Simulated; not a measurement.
The numbers below are computed, except where a source is named.
Neutral tennessine, 117 electrons, occupied as [Rn] 5f14 6d10 7s2 7p5 (a chosen configuration; the ground configuration is not known). Code: a radial shooting solver on a logarithmic mesh with Libxc functionals. Model: Dirac Kohn-Sham, HCTH/407, spin-unpolarised, spherical densities, point nucleus; open shells fill j = l - 1/2 first.

Normalised radial functions P(r) = r R(r) (large component), r in bohr:

r,6d3/2,6d5/2,7s1/2
0.0005919,0.0001,0.0000,0.0664
0.0008151,0.0001,0.0000,0.0751
0.001131,0.0002,0.0000,0.0837
0.001558,0.0004,0.0001,0.0907
0.002146,0.0007,0.0002,0.0946
0.002955,0.0014,0.0005,0.0928
0.00407,0.0028,0.0011,0.0821
0.005649,0.0057,0.0027,0.0580
0.00778,0.0114,0.0062,0.0190
0.01071,0.0226,0.0138,-0.0339
0.01475,0.0440,0.0297,-0.0906
0.02032,0.0818,0.0602,-0.1275
0.02798,0.1416,0.1124,-0.1108
0.03884,0.2206,0.1880,-0.0145
0.05349,0.2810,0.2578,0.1212
0.07367,0.2510,0.2563,0.1767
0.1014,0.0567,0.1011,0.0348
0.1397,-0.2464,-0.1875,-0.2004
0.1939,-0.3731,-0.3626,-0.1725
0.2671,-0.0441,-0.1124,0.1877
0.3678,0.4622,0.3881,0.2960
0.5065,0.4377,0.4690,-0.1728
0.6975,-0.2658,-0.1380,-0.4748
0.9683,-0.9372,-0.8385,0.0305
1.333,-0.9671,-0.9699,0.7226
1.836,-0.5787,-0.6405,0.8590
2.529,-0.2184,-0.2712,0.5287
3.483,-0.0503,-0.0726,0.1903
4.835,-0.0059,-0.0106,0.0365
6.658,-0.0003,-0.0008,0.0037
9.169,0.0000,0.0000,0.0001

6d3/2: eigenvalue -34.065 eV, 3 radial nodes at r = 0.108, 0.274, 0.629 bohr, <r> = 1.31 bohr, 90 % of the charge inside 1.90 bohr. 6d5/2: eigenvalue -27.764 eV, 3 radial nodes at r = 0.114, 0.287, 0.659 bohr, <r> = 1.39 bohr, 90 % of the charge inside 2.04 bohr. 7s1/2: eigenvalue -24.515 eV, 6 radial nodes at r = 0.00880, 0.0402, 0.106, 0.229, 0.460, 0.956 bohr, <r> = 1.86 bohr, 90 % of the charge inside 2.66 bohr.

Run time: the run behind this took 0.26 s of wall time on one thread (processor not recorded).
